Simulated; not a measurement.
Gas-phase electronic energies from the program, PBE0-D4/def2-TZVP geometries. CCSD(T)/CBS adds triple-zeta CCSD(T) − MP2 to the extrapolated MP2 energy (def2 sets, frozen cores). DFT in def2-TZVPP. B3LYP here is the variant with VWN-RPA as its local correlation; programs differ in this. def2 core potentials past Kr. For Ga, Sb outer-core shells are correlated without core-valence functions, which leaves a few kJ/mol of doubt a bond. Scalar relativity is left out up to krypton. Each species was taken in one conformer, which may not be the lowest.

Consider the substitution at a C–Ga bond: `[SiH3][CH2][GaH][Cl]` + `[OH][SbH2]` → `[SiH3]C[O][SbH2]` + `[Cl][GaH2]`.

CCSD(T)/CBS gives +1.32 eV.

Q: Another level gave +1.22 eV. Which?
A. B3LYP-D4/def2-TZVPP
B. r2SCANh-D4/def2-TZVPP
C. revPBE/def2-TZVPP
D. PBE-QIDH/def2-TZVPP

A: C. revPBE 1.22, B3LYP-D4 1.16, PBE-QIDH 1.32, r2SCANh-D4 1.27 eV.

Q: What do rigid-rotor, harmonic-oscillator terms from PBE0-D4/def2-TZVP frequencies (298.15 K, 1 bar) make of the CCSD(T)/CBS value? (An estimate is asked.)

A: the program gave: ΔZPE = -0.06 eV, ΔH = +1.25 eV, ΔS = -16 J/(mol·K), ΔG = +1.30 eV. Modes under 50 cm⁻¹ make the entropy rough.

Largest T1 diagnostic among the species: 0.014.

From r2SCAN to r2SCAN0 (25 % exact exchange), in def2-TZVPP and without D4, ΔE moves by +0.03 eV. At CCSD(T), def2-SVP lies −0.28 eV from the extrapolated value and def2-TZVPP −0.04 eV. Leaving LDA and LC-ωPBE aside and taking each functional with its dispersion term where it has one, the values, not all of them listed here, spread over 0.21 eV, from BLYP-D4 to PBE-QIDH. LDA lies −0.04 eV from PBE without D4.

CCSD(T)/CBS has its own doubt, a few kJ/mol and more with outer-core shells, so smaller differences from it don't rank the levels.

Wall-clock times of runs on species here (4 to 11 atoms): BLYP-D4/def2-TZVPP single point (4 runs), 0.45 to 2.3 s each; r2SCANh-D4/def2-TZVPP single point (4 runs), 1.3 to 6 s each; B3LYP-D4/def2-TZVPP single point (4 runs), 0.8 to 6.5 s each; CCSD(T)/def2-TZVPP single point (4 runs), 1.4 s to 4.1 min each. They ran on 2 to 4 threads of various Arm Neoverse and Intel Xeon processors (where recorded). Some hosts were shared with other jobs. The program was a development build.
